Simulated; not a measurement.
All-electron atom: K4+ in [Ne] 3s1 3p3 3d1 (not the ground configuration). All-electron calculation, scalar-relativistic Kohn-Sham, BLYP, spin-polarised, spherical densities, finite nucleus; open shells are filled with parallel spins first; Fermi nuclear charge, rms radius 3.4349 fm. Program: a radial shooting solver on a logarithmic mesh with Libxc functionals.

Normalised radial functions P(r) = r R(r), r in bohr:

| r | 2s down | 3d up |
|---|---|---|
| 0.002645 | 0.1208 | 0.0000 |
| 0.003791 | 0.1688 | 0.0000 |
| 0.00539 | 0.2318 | 0.0000 |
| 0.007726 | 0.3162 | 0.0000 |
| 0.01099 | 0.4200 | 0.0001 |
| 0.01575 | 0.5447 | 0.0001 |
| 0.02239 | 0.6720 | 0.0004 |
| 0.03209 | 0.7763 | 0.0011 |
| 0.04563 | 0.7975 | 0.0029 |
| 0.06541 | 0.6542 | 0.0075 |
| 0.093 | 0.2734 | 0.0185 |
| 0.1333 | -0.3732 | 0.0440 |
| 0.1895 | -1.1077 | 0.0960 |
| 0.2717 | -1.6257 | 0.1953 |
| 0.3863 | -1.5923 | 0.3524 |
| 0.5537 | -1.0438 | 0.5678 |
| 0.7873 | -0.4305 | 0.7791 |
| 1.128 | -0.0923 | 0.8700 |
| 1.605 | -0.0089 | 0.7189 |
| 2.3 | -0.0003 | 0.3929 |
| 3.27 | 0.0000 | 0.1261 |
| 4.687 | 0.0000 | 0.0180 |

2s down: eigenvalue -417.43 eV, 1 radial node at r = 0.110 bohr, <r> = 0.386 bohr, 90 % of the charge inside 0.602 bohr. 3d up: eigenvalue -48.007 eV, 0 radial nodes, <r> = 1.35 bohr, 90 % of the charge inside 2.12 bohr.

Timing: the run behind this needed 0.16 s of wall time on one thread (processor not recorded).
